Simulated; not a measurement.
Gas-phase electronic energies from the program, PBE0-D4/def2-TZVP geometries. CCSD(T)/CBS adds triple-zeta CCSD(T) − MP2 to the extrapolated MP2 energy (def2 sets, frozen cores). Functionals use def2-TZVPP. B3LYP here is the variant with VWN-RPA as its local correlation; programs differ in this. def2 core potentials past Kr. For Sb outer-core shells are correlated without core-valence functions, which leaves a few kJ/mol of doubt a bond. Each species was taken in one conformer, which may not be the lowest.

Reaction (formal exchange of groups at a B–Sb bond): `C[BH][SbH2]` + `BSC=C` → `BS/C=C/BC` + `[SbH3]`

Task: Is it downhill or uphill in electronic energy at CCSD(T)/CBS, and by how much? (Best estimate.)

Result: The calculation gave: Downhill: ΔE = -4.1 kcal/mol.

Task: What do these levels give: PBE0-D4, B3LYP-D4, PBE0, SCS-MP2/def2-TZVPP, CCSD(T)/def2-TZVPP, MP2/def2-QZVPP? (Best estimate.)

Result: Computed: PBE0-D4 -5.5, B3LYP-D4 -6.6, PBE0 -5.3, SCS-MP2/def2-TZVPP -5.3, CCSD(T)/def2-TZVPP -5.3, MP2/def2-QZVPP -4.3 kcal/mol.

Largest T1 diagnostic among the species: 0.014.

In def2-TZVPP, CCSD(T) changes the Hartree–Fock value by +0.7 kcal/mol (the triples alone add −0.1 kcal/mol) and MP2 changes it by +1.0 kcal/mol.

Wall times of runs on species here (4 to 14 atoms): PBE0-D4/def2-TZVPP single point (4 runs), 0.35 to 3.6 s each on 2 to 4 threads; PBE0-D4/def2-TZVP vibrational analysis (3 runs), 3.5 s to 1.9 min each on 2 threads. They ran on AMD EPYC 7B13 or Arm Neoverse V1 (where recorded). Some hosts were shared, so the times are rough. The program was a development build.
